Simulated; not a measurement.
A nudged elastic band was laid between two geometries of CH$_{5}$BrOSi (9 atoms, charge 0, multiplicity 1).

The calculation used an electronic-structure code, RKS PBE-D4/def2-SVP.

- movable images: 7
- climbing image: yes
- spring: 5.0 eV/Å²
- optimiser: quadratic models (default)
- start path: through a guess of the saddle point
- force threshold: 0.05 eV/Å
- iteration limit: 60
- end points: relaxed

First end point:

```xyz
9
Properties=species:S:1:pos:R:3
Si -0.297 1.289 0.209
Br -0.020 1.804 -1.963
O -0.663 -0.326 0.396
C 0.195 -1.387 0.008
H 0.380 -1.384 -1.090
H -1.472 2.042 0.739
H 0.990 1.648 0.897
H 1.180 -1.339 0.528
H -0.293 -2.346 0.277
```

Last end point:

```xyz
9
Properties=species:S:1:pos:R:3
Si -0.231 0.734 0.749
Br 0.387 0.893 -2.881
O -0.285 -0.651 1.752
C 0.078 -1.059 0.396
H 0.260 0.178 -1.615
H -1.542 1.371 0.427
H 0.904 1.676 0.980
H 1.111 -1.453 0.300
H -0.681 -1.690 -0.109
```

**Question.** Which bonds break or form, and what moves?

**Answer.** Bonds broken: Si1–Br2, C4–H5. Bonds formed: Si1–C4, Br2–H5. CH5BrOSi becomes BrH + CH4OSi.

**Question.** Give the energies along the band, and the barrier.

**Answer.** It converged. The highest image is number 6 of 0 to 8, 3.08 eV above the first end and 0.32 eV above the last; the last end lies 2.76 eV above the first. A vibrational analysis at the climbing image gives one clearly imaginary mode, 770i cm⁻¹: a first-order saddle point. The orbitals stay closed-shell, which can raise the energy where a bond breaks towards radicals; this wasn't checked here.

```tsv
image	path coordinate (Å)	energy (eV)	Si1–Br2 (Å)	C4–H5 (Å)	Si1–C4 (Å)
0	0.00	0.00	2.25	1.11	2.73
1	0.53	0.02	2.25	1.11	2.77
2	1.07	0.06	2.25	1.11	2.78
3	1.60	0.30	2.27	1.11	2.64
4	2.13	1.07	2.36	1.11	2.41
5	2.66	2.24	2.59	1.21	2.14
6	3.20	3.08	2.86	1.59	1.94
7	3.73	2.83	3.25	2.05	1.87
8	4.26	2.76	3.69	2.37	1.85
```

**Question.** What is the geometry of the highest image?

**Answer.** 
```xyz
9
Properties=species:S:1:pos:R:3
Si -0.216 0.822 0.495
Br 0.388 1.039 -2.293
O -0.285 -0.517 1.542
C 0.080 -1.079 0.246
H 0.240 -0.108 -1.009
H -1.556 1.400 0.211
H 0.940 1.714 0.775
H 1.099 -1.520 0.219
H -0.690 -1.751 -0.186
```

**Question.** What are the harmonic wavenumbers there?

**Answer.** 770i, 110, 175, 285, 424, 544, 651, 685, 687, 766, 888, 909, 975, 1070, 1102, 1317, 1403, 2231, 2268, 2976, 3066 cm⁻¹.

The band took 11 iterations and of the order of 4 core-minutes.

Time of the run: 2 min on 2 threads of Arm Neoverse V2, on a shared host, peak memory 0.14 GiB.
